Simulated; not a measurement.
# Two structures, one formula

The two ends of one reaction step of CH5AlBrF, closed shell (PBE0-D4/def2-TZVP).

A:

```csv
atom,x (Å),y (Å),z (Å)
Al1,-0.4709,-0.3143,-0.6159
Br2,0.8394,2.1660,-1.0157
C3,0.4267,-0.9319,0.9928
F4,-1.8476,0.6215,-0.4317
H5,-0.5109,2.5928,-0.8336
H6,-0.2616,-0.9253,-2.0604
H7,1.4904,-1.1151,0.8130
H8,0.3396,-0.2158,1.8140
H9,-0.0049,-1.8779,1.3373
```

B:

```tsv
atom	x (Å)	y (Å)	z (Å)
Al1	-0.5600	0.6168	0.1423
Br2	0.1753	2.7464	0.0223
C3	0.5017	-0.7873	0.9305
F4	-2.1412	0.3700	-0.2569
H5	0.2359	0.3556	-2.0529
H6	-0.3647	-0.0988	-2.0863
H7	1.5509	-0.7009	0.6376
H8	0.4651	-0.7263	2.0223
H9	0.1371	-1.7756	0.6409
```

Basis: def2-TZVPP; cores frozen in the correlated methods. Filled d shells of the heavier atoms are correlated. The def2 sets are not built for correlating such inner shells, so the correlated values are less sure here. B3LYP uses VWN-RPA correlation.

Problem. Which structure is lower at CCSD(T), and by how much? (To be estimated.)

Solution. By the calculation: B, by 1.295 eV (electronic energy, against the other). By their contacts, A is CH₅AlBrF ([CH3][AlH]([F])[BrH]) and B is a complex of CH₃AlBrF ([CH3][Al]([F])[Br]) + H₂.

All methods give the same order:

```
      method  E(B) − E(A) (eV)
       SPW92            -1.190
      PBE-D4            -1.279
     BLYP-D4            -1.282
   r2SCAN-D4            -1.365
      B97M-V            -1.189
     PBE0-D4            -1.309
    B3LYP-D4            -1.302
  r2SCAN0-D4            -1.373
    BHLYP-D4            -1.331
CAM-B3LYP-D4            -1.272
     wB97X-V            -1.288
     wB97M-V            -1.303
      B2PLYP            -1.330
    PBE-QIDH            -1.353
  RPA on PBE            -1.204
          HF            -1.365
         MP2            -1.381
        CCSD            -1.288
     CCSD(T)            -1.295
```

The T1 diagnostic stays at or below 0.009.

Labels in which every atom is bracketed show which atoms are joined, not bond orders.

For scale, one of the runs: CCSD(T)/def2-TZVPP, 222 basis functions, launched by `dft run in.yaml --threads 4 --pin off --events-out ev --progress --plain --max-ram 9574MiB`. The run took 41 s on 4 CPU threads of an AMD EPYC 9R45 (shared host), with 3.5 GiB of host memory at its peak.
